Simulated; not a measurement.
An input meant for the cluster InN2⁺ (charge 1, singlet; atoms displaced at random, 0.15 Å in each coordinate).

```yaml
crystal:
  periodic: [false, false, false]
  atoms:
    - {symbol: In, position_ang: [-1.890305, 0.484251, -0.241177]}
    - {symbol: N, position_ang: [1.059427, 0.504610, 0.134467]}
    - {symbol: h, position_ang: [0.741572, -0.486247, -0.072971]}
basis:
  gaussian: {orbitals: def2-mTZVP}
total_charge: 1
hamiltonian: {xc: {name: BLYP}}
scf: {omitted_lower_state_checks: [starts]}
```

```sh
$ dft run in.yaml --threads 4 --pin off --events-out ev --progress --plain --max-ram 3916MiB
```

Problem. Predict how the program answers.

Solution. The program refused the input. An element symbol is wrong.
```
Error: YAML parse error: error: line 6 column 16: `h` is not an element symbol (H … Og, case-exact)
 --> <input>:6:16
4 |     - {symbol: In, position_ang: [-1.890305, 0.484251, -0.241177]}
5 |     - {symbol: N, position_ang: [1.059427, 0.504610, 0.134467]}
6 |     - {symbol: h, position_ang: [0.741572, -0.486247, -0.072971]}
7 | basis:
8 |   gaussian: {orbitals: def2-mTZVP}
```

Run time: the run behind this (3 atoms in its input) lasted 0.05 s of wall time on 4 threads of Intel Xeon Platinum 8488C. The host was shared, so the time is rough. The program was a development build.
